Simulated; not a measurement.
## Nudged elastic band run: CH3AlFNO

The input (input.yaml):

```yaml
crystal:
  periodic: [false, false, false]
  atoms:
    - { symbol: "N", position_ang: [0.845859, -0.525545, 1.282123] }
    - { symbol: C, position_ang: [-0.135538, -0.192112, 0.443474] }
    - { symbol: O, position_ang: [0.066186, 0.269167, -0.684419] }
    - { symbol: Al, position_ang: [-1.546834, 0.78004, -1.973969] }
    - { symbol: F, position_ang: [-0.432986, 1.271915, -3.149402] }
    - { symbol: H, position_ang: [1.812804, -0.400371, 0.994859] }
    - { symbol: H, position_ang: [0.647361, -0.901868, 2.201652] }
    - { symbol: H, position_ang: [-1.164653, -0.358325, 0.829982] }
magnetization:
  spin_polarized: true
basis:
  gaussian: { orbitals: def2-SVP }
hamiltonian:
  xc: r2scan
neb:
  order_check: false
  images: 7
  f_tol: 0.05
  max_iterations: 60
  final_atoms:
    - { symbol: "N", position_ang: [0.19724871, 0.27161285, 1.09481088] }
    - { symbol: C, position_ang: [-0.68795737, -1.41754054, -2.01548121] }
    - { symbol: O, position_ang: [0.08121899, -1.88059065, -1.3167376] }
    - { symbol: Al, position_ang: [-1.02919924, 1.60209823, -0.2658906] }
    - { symbol: F, position_ang: [0.22450498, 1.22702139, -1.37889763] }
    - { symbol: H, position_ang: [1.07413616, 0.17293442, 0.57433416] }
    - { symbol: H, position_ang: [0.41197178, 0.63821336, 2.02498747] }
    - { symbol: H, position_ang: [-0.17972503, -0.67084806, 1.22717451] }
  initial_path:
    images:
      - { positions_ang: [[0.845859, -0.525545, 1.282123], [-0.135538, -0.192112, 0.443474], [0.066186, 0.269167, -0.684419], [-1.546834, 0.78004, -1.973969], [-0.432986, 1.271915, -3.149402], [1.812804, -0.400371, 0.994859], [0.647361, -0.901868, 2.201652], [-1.164653, -0.358325, 0.829982]] }
      - { positions_ang: [[0.77696037, -0.49479014, 1.21692257], [-0.28287204, -0.21249354, 0.3988161], [-0.13883794, -0.08762859, -0.72163855], [-1.30965986, 0.72789007, -1.84848663], [-0.28472556, 1.43527939, -2.94489154], [1.69638865, -0.4128086, 0.83347917], [0.65836604, -0.53495103, 2.02442053], [-1.02342067, -0.47759656, 0.98567836]] }
      - { positions_ang: [[0.70806174, -0.46403528, 1.15172214], [-0.43020607, -0.23287508, 0.3541582], [-0.34386187, -0.44442419, -0.75885811], [-1.07248571, 0.67574014, -1.72300427], [-0.13646513, 1.59864378, -2.74038108], [1.57997331, -0.4252462, 0.67209934], [0.66937107, -0.16803407, 1.84718906], [-0.88218834, -0.59686811, 1.14137472]] }
      - { positions_ang: [[0.63916312, -0.43328042, 1.0865217], [-0.57754011, -0.25325662, 0.3095003], [-0.54888581, -0.80121978, -0.79607766], [-0.83531157, 0.62359021, -1.5975219], [0.01179531, 1.76200817, -2.53587062], [1.46355796, -0.4376838, 0.51071951], [0.68037611, 0.1988829, 1.66995759], [-0.74095601, -0.71613967, 1.29707108]] }
      - { positions_ang: [[0.57026449, -0.40252555, 1.02132127], [-0.72487414, -0.27363816, 0.2648424], [-0.75390975, -1.15801538, -0.83329721], [-0.59813743, 0.57144029, -1.47203954], [0.16005575, 1.92537257, -2.33136016], [1.34714261, -0.4501214, 0.34933968], [0.69138115, 0.56579987, 1.49272612], [-0.59972367, -0.83541122, 1.45276744]] }
      - { positions_ang: [[0.47701054, -0.23399095, 1.03969367], [-0.71564495, -0.55961376, -0.3052385], [-0.54512756, -1.3386592, -0.95415731], [-0.70590288, 0.82910477, -1.1705023], [0.17616805, 1.75078477, -2.09324453], [1.278891, -0.29435745, 0.4055883], [0.62152881, 0.58390324, 1.62579146], [-0.49472401, -0.79427043, 1.39636921]] }
      - { positions_ang: [[0.3837566, -0.06545635, 1.05806608], [-0.70641575, -0.84558935, -0.8753194], [-0.33634538, -1.51930302, -1.07501741], [-0.81366833, 1.08676926, -0.86896507], [0.19228036, 1.57619698, -1.85512889], [1.21063939, -0.13859349, 0.46183692], [0.55167646, 0.60200661, 1.7588568], [-0.38972435, -0.75312964, 1.33997098]] }
      - { positions_ang: [[0.29050266, 0.10307825, 1.07643848], [-0.69718656, -1.13156494, -1.4454003], [-0.12756319, -1.69994683, -1.1958775], [-0.92143378, 1.34443374, -0.56742783], [0.20839267, 1.40160918, -1.61701326], [1.14238777, 0.01717047, 0.51808554], [0.48182412, 0.62010999, 1.89192213], [-0.28472469, -0.71198885, 1.28357274]] }
      - { positions_ang: [[0.19724871, 0.27161285, 1.09481088], [-0.68795737, -1.41754054, -2.01548121], [0.08121899, -1.88059065, -1.3167376], [-1.02919924, 1.60209823, -0.2658906], [0.22450498, 1.22702139, -1.37889763], [1.07413616, 0.17293442, 0.57433416], [0.41197178, 0.63821336, 2.02498747], [-0.17972503, -0.67084806, 1.22717451]] }
```

Run as:

```bash
$ dft run input.yaml --threads 2 --pin off --max-ram 3072MiB --backend cpu --events-out ev --progress --plain --runs-dir out
```

Output, in part (warnings, iteration lines):

```
NEB end point (image 0): max|allowed force component| = 4.434e-3 eV/Å (the criterion of neb.relax_end_points is 1.000e-2)
WARN: NEB end point (image 8): max|allowed force component| = 1.713e-1 eV/Å (the criterion of neb.relax_end_points is 1.000e-2). That is over neb.f_tol: it is no minimum, so the barrier can be far off. Relax it first
NEB iter   1: max|band force component| = 1.364e2 eV/Å  barrier→ = 21.8348 eV  barrier← = 20.9274 eV  Δτ_max = 0.2000 Å  (853 SCF iters)
NEB iter   2: max|band force component| = 3.918e1 eV/Å  barrier→ = 6.7554 eV  barrier← = 5.8479 eV  Δτ_max = 0.2000 Å  (325 SCF iters)
NEB iter   3: max|band force component| = 2.112e1 eV/Å  barrier→ = 4.2750 eV  barrier← = 3.3676 eV  Δτ_max = 0.2000 Å  (323 SCF iters)
NEB iter   4: max|band force component| = 6.542e0 eV/Å  barrier→ = 3.5326 eV  barrier← = 2.6251 eV  Δτ_max = 0.2000 Å  (357 SCF iters)
NEB iter   5: max|band force component| = 2.809e0 eV/Å  barrier→ = 3.0900 eV  barrier← = 2.1825 eV  Δτ_max = 0.1989 Å  (402 SCF iters)
NEB iter   6: max|band force component| = 1.915e0 eV/Å  barrier→ = 2.9772 eV  barrier← = 2.0698 eV  Δτ_max = 0.1652 Å  (295 SCF iters)
NEB iter   7: max|band force component| = 1.348e0 eV/Å  barrier→ = 2.8732 eV  barrier← = 1.9657 eV  Δτ_max = 0.1986 Å  (295 SCF iters)
NEB iter   8: max|band force component| = 1.302e0 eV/Å  barrier→ = 2.8199 eV  barrier← = 1.9125 eV  Δτ_max = 0.2000 Å  (324 SCF iters)
NEB iter   9: max|band force component| = 8.438e-1 eV/Å  barrier→ = 2.6990 eV  barrier← = 1.7915 eV  Δτ_max = 0.2000 Å  (407 SCF iters)
NEB iter  10: max|band force component| = 1.433e0 eV/Å  barrier→ = 2.5896 eV  barrier← = 1.6822 eV  Δτ_max = 0.1008 Å  (300 SCF iters)
NEB iter  11: max|band force component| = 1.421e0 eV/Å  barrier→ = 2.5128 eV  barrier← = 1.6054 eV  Δτ_max = 0.0500 Å  (279 SCF iters)
NEB iter  12: max|band force component| = 8.696e-1 eV/Å  barrier→ = 2.4686 eV  barrier← = 1.5611 eV  Δτ_max = 0.0502 Å  (271 SCF iters)
NEB iter  13: max|band force component| = 7.854e-1 eV/Å  barrier→ = 2.4512 eV  barrier← = 1.5438 eV  Δτ_max = 0.0499 Å  (272 SCF iters)
NEB iter  14: max|band force component| = 6.560e-1 eV/Å  barrier→ = 2.4084 eV  barrier← = 1.5009 eV  Δτ_max = 0.0499 Å  (268 SCF iters)
NEB iter  15: max|band force component| = 6.688e-1 eV/Å  barrier→ = 2.4010 eV  barrier← = 1.4935 eV  Δτ_max = 0.0250 Å  (265 SCF iters)
NEB iter  16: max|band force component| = 2.007e0 eV/Å  barrier→ = 2.3967 eV  barrier← = 1.4892 eV  CI = image 5  Δτ_max = 0.0251 Å  (270 SCF iters)
NEB iter  17: max|band force component| = 2.281e0 eV/Å  barrier→ = 2.5018 eV  barrier← = 1.5944 eV  CI = image 5  Δτ_max = 0.0500 Å  (267 SCF iters)
NEB iter  18: max|band force component| = 2.308e0 eV/Å  barrier→ = 2.6227 eV  barrier← = 1.7153 eV  CI = image 5  Δτ_max = 0.0996 Å  (270 SCF iters)
NEB iter  19: max|band force component| = 2.145e0 eV/Å  barrier→ = 2.8222 eV  barrier← = 1.9148 eV  CI = image 5  Δτ_max = 0.1971 Å  (265 SCF iters)
NEB iter  20: max|band force component| = 2.385e0 eV/Å  barrier→ = 3.1900 eV  barrier← = 2.2826 eV  CI = image 5  Δτ_max = 0.1970 Å  (285 SCF iters)
NEB iter  21: max|band force component| = 2.471e0 eV/Å  barrier→ = 3.3384 eV  barrier← = 2.4309 eV  CI = image 5  Δτ_max = 0.2000 Å  (279 SCF iters)
NEB iter  22: max|band force component| = 2.380e0 eV/Å  barrier→ = 3.3665 eV  barrier← = 2.4590 eV  CI = image 5  Δτ_max = 0.2000 Å  (280 SCF iters)
NEB iter  23: max|band force component| = 2.432e0 eV/Å  barrier→ = 3.4431 eV  barrier← = 2.5357 eV  CI = image 5  Δτ_max = 0.1984 Å  (292 SCF iters)
NEB iter  24: max|band force component| = 2.164e0 eV/Å  barrier→ = 3.6602 eV  barrier← = 2.7528 eV  CI = image 5  Δτ_max = 0.1998 Å  (284 SCF iters)
NEB iter  25: max|band force component| = 2.035e0 eV/Å  barrier→ = 3.8877 eV  barrier← = 2.9803 eV  CI = image 5  Δτ_max = 0.2000 Å  (281 SCF iters)
NEB iter  26: max|band force component| = 9.358e-1 eV/Å  barrier→ = 4.0866 eV  barrier← = 3.1792 eV  CI = image 5  Δτ_max = 0.1987 Å  (271 SCF iters)
NEB iter  27: max|band force component| = 9.131e-1 eV/Å  barrier→ = 4.0606 eV  barrier← = 3.1532 eV  CI = image 5  Δτ_max = 0.2000 Å  (288 SCF iters)
NEB iter  28: max|band force component| = 7.458e-1 eV/Å  barrier→ = 3.9910 eV  barrier← = 3.0835 eV  CI = image 5  Δτ_max = 0.2000 Å  (272 SCF iters)
NEB iter  29: max|band force component| = 7.231e-1 eV/Å  barrier→ = 3.9572 eV  barrier← = 3.0498 eV  CI = image 5  Δτ_max = 0.1826 Å  (292 SCF iters)
NEB iter  30: max|band force component| = 8.024e-1 eV/Å  barrier→ = 3.9242 eV  barrier← = 3.0167 eV  CI = image 5  Δτ_max = 0.0926 Å  (274 SCF iters)
NEB iter  31: max|band force component| = 6.752e-1 eV/Å  barrier→ = 3.9088 eV  barrier← = 3.0014 eV  CI = image 5  Δτ_max = 0.0923 Å  (268 SCF iters)
NEB iter  32: max|band force component| = 4.526e-1 eV/Å  barrier→ = 3.9038 eV  barrier← = 2.9963 eV  CI = image 5  Δτ_max = 0.0929 Å  (272 SCF iters)
NEB iter  33: max|band force component| = 2.911e-1 eV/Å  barrier→ = 3.8973 eV  barrier← = 2.9898 eV  CI = image 5  Δτ_max = 0.0929 Å  (270 SCF iters)
NEB iter  34: max|band force component| = 4.131e-1 eV/Å  barrier→ = 3.8939 eV  barrier← = 2.9864 eV  CI = image 5  Δτ_max = 0.0463 Å  (270 SCF iters)
NEB iter  35: max|band force component| = 3.666e-1 eV/Å  barrier→ = 3.8928 eV  barrier← = 2.9854 eV  CI = image 5  Δτ_max = 0.0465 Å  (275 SCF iters)
NEB iter  36: max|band force component| = 2.752e-1 eV/Å  barrier→ = 3.8922 eV  barrier← = 2.9848 eV  CI = image 5  Δτ_max = 0.0466 Å  (276 SCF iters)
NEB iter  37: max|band force component| = 1.631e-1 eV/Å  barrier→ = 3.8917 eV  barrier← = 2.9843 eV  CI = image 5  Δτ_max = 0.0466 Å  (275 SCF iters)
NEB iter  38: max|band force component| = 1.747e-1 eV/Å  barrier→ = 3.8914 eV  barrier← = 2.9840 eV  CI = image 5  Δτ_max = 0.0464 Å  (274 SCF iters)
NEB iter  39: max|band force component| = 3.229e-1 eV/Å  barrier→ = 3.8914 eV  barrier← = 2.9839 eV  CI = image 5  Δτ_max = 0.0232 Å  (276 SCF iters)
NEB iter  40: max|band force component| = 1.510e-1 eV/Å  barrier→ = 3.8914 eV  barrier← = 2.9839 eV  CI = image 5  Δτ_max = 0.0464 Å  (279 SCF iters)
NEB iter  41: max|band force component| = 1.836e-1 eV/Å  barrier→ = 3.8913 eV  barrier← = 2.9839 eV  CI = image 5  Δτ_max = 0.0232 Å  (262 SCF iters)
NEB iter  42: max|band force component| = 1.460e-1 eV/Å  barrier→ = 3.8913 eV  barrier← = 2.9839 eV  CI = image 5  Δτ_max = 0.0232 Å  (275 SCF iters)
NEB iter  43: max|band force component| = 1.494e-1 eV/Å  barrier→ = 3.8913 eV  barrier← = 2.9839 eV  CI = image 5  Δτ_max = 0.0232 Å  (264 SCF iters)
NEB iter  44: max|band force component| = 1.548e-1 eV/Å  barrier→ = 3.8913 eV  barrier← = 2.9839 eV  CI = image 5  Δτ_max = 0.0463 Å  (267 SCF iters)
NEB iter  45: max|band force component| = 1.662e-1 eV/Å  barrier→ = 3.8913 eV  barrier← = 2.9839 eV  CI = image 5  Δτ_max = 0.0925 Å  (261 SCF iters)
NEB iter  46: max|band force component| = 2.083e-1 eV/Å  barrier→ = 3.8913 eV  barrier← = 2.9839 eV  CI = image 5  Δτ_max = 0.0928 Å  (256 SCF iters)
NEB iter  47: max|band force component| = 2.289e-1 eV/Å  barrier→ = 3.8913 eV  barrier← = 2.9839 eV  CI = image 5  Δτ_max = 0.0927 Å  (271 SCF iters)
NEB iter  48: max|band force component| = 2.167e-1 eV/Å  barrier→ = 3.8913 eV  barrier← = 2.9839 eV  CI = image 5  Δτ_max = 0.0928 Å  (272 SCF iters)
NEB iter  49: max|band force component| = 1.989e-1 eV/Å  barrier→ = 3.8913 eV  barrier← = 2.9839 eV  CI = image 5  Δτ_max = 0.0931 Å  (269 SCF iters)
NEB iter  50: max|band force component| = 4.418e-1 eV/Å  barrier→ = 3.8913 eV  barrier← = 2.9839 eV  CI = image 5  Δτ_max = 0.0462 Å  (268 SCF iters)
NEB iter  51: max|band force component| = 3.676e-1 eV/Å  barrier→ = 3.8913 eV  barrier← = 2.9839 eV  CI = image 5  Δτ_max = 0.0463 Å  (259 SCF iters)
NEB iter  52: max|band force component| = 1.571e-1 eV/Å  barrier→ = 3.8913 eV  barrier← = 2.9839 eV  CI = image 5  Δτ_max = 0.0927 Å  (261 SCF iters)
NEB iter  53: max|band force component| = 1.940e-1 eV/Å  barrier→ = 3.8913 eV  barrier← = 2.9839 eV  CI = image 5  Δτ_max = 0.0927 Å  (264 SCF iters)
NEB iter  54: max|band force component| = 2.345e-1 eV/Å  barrier→ = 3.8913 eV  barrier← = 2.9839 eV  CI = image 5  Δτ_max = 0.0929 Å  (258 SCF iters)
NEB iter  55: max|band force component| = 2.835e-1 eV/Å  barrier→ = 3.8913 eV  barrier← = 2.9839 eV  CI = image 5  Δτ_max = 0.0925 Å  (265 SCF iters)
NEB iter  56: max|band force component| = 3.313e-1 eV/Å  barrier→ = 3.8913 eV  barrier← = 2.9839 eV  CI = image 5  Δτ_max = 0.1849 Å  (260 SCF iters)
NEB iter  57: max|band force component| = 2.915e-1 eV/Å  barrier→ = 3.8913 eV  barrier← = 2.9839 eV  CI = image 5  Δτ_max = 0.1846 Å  (268 SCF iters)
NEB iter  58: max|band force component| = 2.152e-1 eV/Å  barrier→ = 3.8913 eV  barrier← = 2.9839 eV  CI = image 5  Δτ_max = 0.1976 Å  (270 SCF iters)
NEB iter  59: max|band force component| = 3.143e-1 eV/Å  barrier→ = 3.8913 eV  barrier← = 2.9839 eV  CI = image 5  Δτ_max = 0.1002 Å  (261 SCF iters)
NEB iter  60: max|band force component| = 8.027e-1 eV/Å  barrier→ = 3.8913 eV  barrier← = 2.9839 eV  CI = image 5  Δτ_max = 0.0514 Å  (276 SCF iters)
Error: NEB band did not converge after 60 iterations: max|band force component| = 8.03e-1 eV/Å (threshold 5.0e-2); raise `neb.max_iterations` in a new run, which can start from the last band evaluated (`neb.initial_path`, with `crystal.atoms` and `neb.final_atoms` set to its first and last images), …
```

The run ended unconverged. The band didn't meet its force threshold, so its energies are provisional: the largest band force was still 0.80 eV/Å, and over the last iterations the top stayed at 3.89 eV. Neighbouring images lie up to 2.2 Å apart, so the band is torn or far too coarse. The end points aren't both relaxed to the band's threshold either. Inner images lie below an end point, which means an intermediate or an end that isn't the lowest structure nearby.

Final band (atoms are numbered from 1 in the order of the input):

```tsv
image	path coordinate (Å)	energy (eV)	N1–C2 (Å)	C2–H8 (Å)	O3–Al4 (Å)
0	0.00	0.00	1.33	1.11	2.13
1	1.29	0.05	1.34	1.11	2.14
2	2.59	-0.05	1.34	1.11	2.14
3	3.88	-0.06	1.34	1.11	2.18
4	5.18	0.56	1.36	1.11	2.92
5	6.47	3.89	1.65	1.28	3.02
6	8.64	0.91	2.67	3.17	3.14
7	10.79	0.88	4.03	4.26	4.05
8	12.94	0.91	3.65	3.37	3.80
```

The run took 9.8 min on 2 threads of AMD EPYC 9R45 96-Core Processor (Zen 5), on a shared host, peak memory 0.29 GiB.
